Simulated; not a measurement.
`C[SiH2][SiH](F)[SiH3]` + `CSS` → `C[SiH2]SSC` + `F[SiH2][SiH3]`  (cleavage of the Si–Si bond)

Program: an electronic-structure code. Geometries: PBE0-D4/def2-TZVP. ΔE: electronic, gas phase. CCSD(T)/CBS is the MP2 limit (def2-TZVPP, def2-QZVPP) plus CCSD(T) − MP2 in def2-TZVPP, frozen cores. Functionals use def2-TZVPP. B3LYP here is the variant with VWN-RPA as its local correlation; programs differ in this. Each species was taken in one conformer, which may not be the lowest.

```csv
level,ΔE (kcal/mol),difference from CCSD(T)/CBS
PBE-D4,-13.2,3.4
r2SCAN-D4,-15.2,1.4
PBE0-D4,-14.2,2.4
B3LYP-D4,-15.5,1.1
ωB97X-V,-15.3,1.3
ωB97M-V,-16.7,-0.1
B2PLYP,-16.1,0.5
PBE,-12.5,4.1
r2SCAN,-15.1,1.5
PBE0,-13.6,3.0
B3LYP,-14.3,2.3
HF/def2-TZVPP,-16.9,-0.3
MP2/def2-TZVPP,-18.8,-2.2
SCS-MP2/def2-TZVPP,-18.1,-1.5
CCSD/def2-TZVPP,-15.8,0.8
CCSD(T)/def2-TZVPP,-16.1,0.5
HF/def2-QZVPP,-16.9,-0.3
MP2/def2-QZVPP,-19.1,-2.5
SCS-MP2/def2-QZVPP,-18.4,-1.8
HF/CBS(def2),-16.9,-0.3
MP2/CBS(def2),-19.3,-2.7
CCSD/CBS(def2),-16.4,0.2
CCSD(T)/CBS,-16.6,0
```

Largest T1 diagnostic among the species: 0.012.

From PBE to PBE0 (25 % exact exchange), in def2-TZVPP and without D4, ΔE moves by −1.1 kcal/mol. The D4 term adds −1.2 kcal/mol with B3LYP and −0.6 kcal/mol with PBE0; it sums over pairs of atoms, weighted by their polarisabilities, and B3LYP, whose exchange is more repulsive, gets the larger term.

CCSD(T)/CBS has its own doubt, a few kJ/mol and more with outer-core shells, so smaller differences from it don't rank the levels.

Wall times of runs on species here (7 to 14 atoms): PBE-D4/def2-TZVPP single point (4 runs), 1.4 to 6 s each on 2 threads, plus one NVIDIA H100 GPU for 2 of the runs; PBE0-D4/def2-TZVP vibrational analysis (3 runs), 40 to 88 s each on 2 threads, plus one NVIDIA H100 GPU for one of the runs. The processor was AMD EPYC 7R13 (where recorded). Some hosts and some GPUs were shared, and the program was a development build.
